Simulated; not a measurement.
Task: The mean radii <r> (bohr) of the occupied orbitals of an atom or ion are listed with their occupations. All-electron calculation, scalar-relativistic Kohn-Sham, XLYP, spin-polarised, spherical densities, finite nucleus; Fermi nuclear charge, rms radius of each element as measured or else 0.836 A^(1/3) + 0.57 fm. Program: a radial shooting solver on a logarithmic mesh with Libxc functionals.

| orbital | occ. | <r> |
|---|---|---|
| 1s up | 1 | 0.01480 |
| 1s down | 1 | 0.01480 |
| 2s up | 1 | 0.06222 |
| 2s down | 1 | 0.06222 |
| 2p up | 3 | 0.05718 |
| 2p down | 3 | 0.05718 |
| 3s up | 1 | 0.1605 |
| 3s down | 1 | 0.1605 |
| 3p up | 3 | 0.1635 |
| 3p down | 3 | 0.1635 |
| 3d up | 5 | 0.1484 |
| 3d down | 5 | 0.1484 |
| 4s up | 1 | 0.3501 |
| 4s down | 1 | 0.3501 |
| 4p up | 3 | 0.3749 |
| 4p down | 3 | 0.3749 |
| 4d up | 5 | 0.3910 |
| 4d down | 5 | 0.3909 |
| 4f up | 7 | 0.3960 |
| 4f down | 7 | 0.3959 |
| 5s up | 1 | 0.7441 |
| 5s down | 1 | 0.7436 |
| 5p up | 3 | 0.8341 |
| 5p down | 3 | 0.8337 |
| 5d up | 5 | 0.9816 |
| 5d down | 4 | 0.9822 |

Name the element and its charge. Open shells, if any, are filled with parallel spins first.

Result: Z = 87, francium, charge +10: Fr10+ in [Xe] 4f14 5d9. The 1s radius gives Z: for a bare nucleus <r> = (2 gamma + 1)/(2Z) with gamma = sqrt(1 - (Z/c)^2), 0.01463 bohr for Z = 87, and screening makes it slightly larger (0.01480 here). The occupations add up to 77, and the charge is Z minus that.

The calculation behind this needed 0.3 s of wall time on one thread (processor not recorded).
